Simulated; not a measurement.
Species: Sg+. Configuration: [Rn] 5f11 6d4 7s2 7p2 (not the ground configuration). All-electron calculation, Dirac Kohn-Sham, LDA (Slater exchange, Perdew-Wang correlation), spin-unpolarised, spherical densities, finite nucleus; open shells are shared between the two j in proportion to 2j + 1; Fermi nuclear charge, rms radius 5.97 fm (estimated from 0.836 A^(1/3) + 0.57 fm). Program: a radial shooting solver on a logarithmic mesh with Libxc functionals.

X-ray form factor f0, the Fourier transform of the density (f0(0) = 105):

sin(theta)/lambda (1/angstrom),f0 (electrons)
0.05,103.463
0.1,99.589
0.15,94.730
0.2,89.749
0.25,84.946
0.3,80.380
0.4,72.006
0.5,64.722
0.6,58.543
0.8,48.963
1,41.989
1.25,35.507
1.5,30.465
2,22.678

Cost: the run behind this needed 0.19 s of wall time on one thread (processor not recorded).
